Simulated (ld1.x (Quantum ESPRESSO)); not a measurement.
## Plane-wave convergence, ultrasoft potential for U (Z = 92)

- Element: U
- Generator: ld1.x (Quantum ESPRESSO) 7.5
- Type: ultrasoft
- Functional: PBE
- Relativity: scalar-relativistic
- Frozen core: [Xe] 4f14 5d10
- Valence charge: 14
- Reference configuration: 5f3 6s2 6p6 6d1 7s2 7p0
- Partial waves: 6s (bound): rcut 1.85, rcutus 1.95 bohr; 7s (bound): rcut 1.85, rcutus 1.95 bohr; 6p (bound): rcut 2.50, rcutus 2.90 bohr; 7p (bound, empty): rcut 2.50, rcutus 2.90 bohr; 6d (bound): rcut 3.90, rcutus 4.20 bohr; 6d channel at 0.75 Ry: rcut 3.90, rcutus 4.20 bohr; 5f (bound): rcut 1.25, rcutus 1.40 bohr; 5f channel at 4.55 Ry: rcut 1.25, rcutus 1.40 bohr
- Local potential: all-electron potential smoothed inside 3.95 bohr (lloc = -1)
- Core correction: a·sin(br)/r model core inside 0.80 bohr
- Augmentation charge: PSQ, radius 0.95 bohr

The pseudo-atom Hamiltonian at the reference potential is diagonalised in spherical Bessel functions j_l(qr) that vanish at 20 bohr, with q² up to the cutoff. All-electron valence levels (Ry): 6s -3.5175, 7s -0.3112, 6p -1.7080, 7p -0.0845, 6d -0.1709, 5f -0.2456.

Task: How do the lowest levels (Ry) of each channel move with the cutoff, and are there ghosts?

Result:

```
cutoff (Ry)     s #1     s #2     p #1     p #2    p #3     d #1    d #2     f #1  Σ f·Δε (mRy)
          8  -3.4814  -0.3094  -1.7041  -0.0700  0.0559  -0.1708  0.0483   0.0934        1116.8
         15  -3.5171  -0.3111  -1.7079  -0.0841  0.0501  -0.1709  0.0483   0.0932        1018.9
         25  -3.5174  -0.3111  -1.7080  -0.0844  0.0500  -0.1709  0.0483   0.0925        1015.2
         40  -3.5175  -0.3111  -1.7080  -0.0844  0.0500  -0.1709  0.0483  -0.0581         562.8
         50  -3.5176  -0.3111  -1.7080  -0.0844  0.0500  -0.1709  0.0483  -0.1927         159.1
         70  -3.5176  -0.3111  -1.7080  -0.0844  0.0500  -0.1709  0.0483  -0.2438           5.7
        100  -3.5176  -0.3111  -1.7080  -0.0844  0.0500  -0.1709  0.0483  -0.2452           1.6
        140  -3.5176  -0.3111  -1.7080  -0.0844  0.0500  -0.1709  0.0483  -0.2456           0.4
        400  -3.5176  -0.3111  -1.7080  -0.0844  0.0500  -0.1709  0.0483  -0.2457           0.0
```

Result: no extra level below or beside the all-electron valence levels (s, p, d, f tested); 10 mRy is reached at 70 Ry and 1 mRy at 110 Ry.

Test run stopped at test 2 of 7 (negative rho).

Time and hardware: the calculation behind this took 1.7 s of wall time on one thread (processor not recorded).
